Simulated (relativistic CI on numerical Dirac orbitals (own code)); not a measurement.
Computed by Dirac-Coulomb-Breit CI, KLI orbitals optimised for each configuration, model QED (radiative potential, 1s self-energy scaled to tabulated hydrogen-like ionisation energies up to Z = 110 and extrapolated), unscaled Slater integrals (own radial code, finite nucleus).

The strongest absorption lines from the ground level of an ion, among the configurations computed and to levels below about 506 eV (vacuum wavelength in nm, gf): 2.5043 (4.6), 2.8498 (1.6), 4.1925 (6.1), 4.2328 (5.8), 4.4216 (4.5), 4.9747 (2.2), 5.0729 (2.4), 5.1693 (1.9).

Which ion is it?
A. Bh37+
B. Mc45+
C. Mc43+
D. Mc47+

B. Mc45+ has 70 electrons and the ground level 5s²5p⁶5d² ³F2; the strongest line goes to 5s²5p⁵5d³ ³G°3. The pattern of lines fixes the number of electrons, and along that sequence the line energies rise steadily with the charge (about as its square where n changes within one kind of shell, about linearly where n is kept but much faster in heavy ions where fine structure, which grows about as Z⁴, sets the gap, and irregularly where shells cross), which fixes Z. Configurations outside the model, such as inner-shell arrays, can give stronger lines. At this charge energies of transitions that change n are usually good to better than 1 %, and those within a shell (Δn = 0) to a few per cent.

LS names give the leading component of a level, which can be under half, so a name can repeat, a term be missing and a line seem to break the LS rules.

The run behind this took 1.7 s of wall time on one thread of Arm Neoverse V2. The host was shared, so the time is rough.
